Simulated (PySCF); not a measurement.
Isomers of C9H8O, one GFN2-xTB conformer each. Single-point energies are computed at PBE0/pcSseg-1 (PySCF, gas phase, no added dispersion term), electronic only.

```tsv
SMILES	GFN2-xTB relative energy (kJ/mol)
C#Cc1cccc(OC)c1	220.7
CC#Cc1cccc(O)c1	176.2
C#C/C=C\C(C=C)=C/C=O	458.6
O=C1CCc2ccccc21	15.8
C#C[C@@]12CC=C[C@@H]1[C@@H]2C=O	340.9
C#Cc1ccc(OC)cc1	220.6
Cc1coc2ccccc12	0.0
```

Conformers: `[CH:1]#[C:2][c:3]1[cH:4][cH:5][cH:6][c:7]([O:8][CH3:9])[cH:10]1` with C6–C7–O8–C9 180°; `[CH3:1][C:2]#[C:3][c:4]1[cH:5][cH:6][cH:7][c:8]([OH:9])[cH:10]1` with C7–C8–O9–H 180°; `[CH:1]#[C:2]/[CH:3]=[CH:4]\[C:5]([CH:6]=[CH2:7])=[CH:8]/[CH:9]=[O:10]` with C3–C4–C5–C6 130°, C4–C5–C6–C7 -11°, C5–C8–C9–O10 168°; `[CH:1]#[C:2][C@@:3]12[CH2:4][CH:5]=[CH:6][C@@H:7]1[C@@H:8]2[CH:9]=[O:10]` with C7–C8–C9–O10 152°; `[CH:1]#[C:2][c:3]1[cH:4][cH:5][c:6]([O:7][CH3:8])[cH:9][cH:10]1` with C5–C6–O7–C8 0°.

**Question.** What does PBE0/pcSseg-1 give for the same structures?

**Answer.** 
```csv
SMILES,PBE0/pcSseg-1 E (Eh),PBE0/pcSseg-1 (kJ/mol),GFN2-xTB (kJ/mol),point group
O=C1CCc2ccccc21,-422.46617,0.0,15.8,Cs
Cc1coc2ccccc12,-422.44949,43.8,0.0,Cs
CC#Cc1cccc(O)c1,-422.39250,193.4,176.2,near Cs
C#Cc1ccc(OC)cc1,-422.36717,259.9,220.6,Cs
C#Cc1cccc(OC)c1,-422.36639,262.0,220.7,Cs
C#C[C@@]12CC=C[C@@H]1[C@@H]2C=O,-422.31843,387.9,340.9,C1
C#C/C=C\C(C=C)=C/C=O,-422.30109,433.4,458.6,C1
```

GFN2-xTB puts Cc1coc2ccccc12 lowest instead; measured from each level's own lowest isomer, the values differ by up to 47.0 kJ/mol (C#C[C@@]12CC=C[C@@H]1[C@@H]2C=O: 340.9 against 387.9). As drawn, the lowest has an aromatic ring, which the highest lacks; the highest has a C≡C bond and a C=C bond outside aromatic rings, which the lowest lacks. Neighbours about 10 kJ/mol apart or less (C#Cc1ccc(OC)cc1 and C#Cc1cccc(OC)c1) can change places with a better method, another conformer or zero-point energy.

**Question.** Which frontier levels, dipoles and rotational constants go with these structures?

**Answer.** 
| SMILES | HOMO (eV, PBE0/pcSseg-1) | LUMO (eV) | dipole (D) | A, B, C (MHz) |
| --- | --- | --- | --- | --- |
| O=C1CCc2ccccc21 | -7.16 | -1.61 | 3.60 | 2589, 1278, 864.8 |
| Cc1coc2ccccc12 | -6.39 | -0.58 | 1.16 | 2658, 1294, 875.1 |
| CC#Cc1cccc(O)c1 | -6.40 | -0.79 | 1.87 | 3209, 692.6, 571.7 |
| C#Cc1ccc(OC)cc1 | -6.32 | -0.68 | 2.10 | 4914, 713.0, 625.1 |
| C#Cc1cccc(OC)c1 | -6.54 | -0.98 | 1.19 | 2245, 997.3, 693.5 |
| C#C[C@@]12CC=C[C@@H]1[C@@H]2C=O | -6.89 | -0.93 | 3.33 | 1794, 1272, 917.9 |
| C#C/C=C\C(C=C)=C/C=O | -7.03 | -2.41 | 3.87 | 1825, 1041, 766.4 |

**Question.** As an exercise, what shares would exp(−E/RT) give at 1000 K from these electronic energies alone (no entropy, no degeneracies)?

**Answer.** RT = 8.314 kJ/mol: O=C1CCc2ccccc21 99.5 %, Cc1coc2ccccc12 0.5 %, CC#Cc1cccc(O)c1 under 0.1 %, C#Cc1ccc(OC)cc1 under 0.1 %, C#Cc1cccc(OC)c1 under 0.1 %, C#C[C@@]12CC=C[C@@H]1[C@@H]2C=O under 0.1 %, C#C/C=C\C(C=C)=C/C=O under 0.1 %.

Timing: 7 timed runs behind this (PBE0/pcSseg-1 NMR shielding; inputs of 18 atoms) took 29 s to 2.4 min of wall time each (median 1.8 min), on one thread of Arm Neoverse V1 or Intel Xeon at 2.5 GHz (where recorded). Some hosts were shared, so the times are rough.
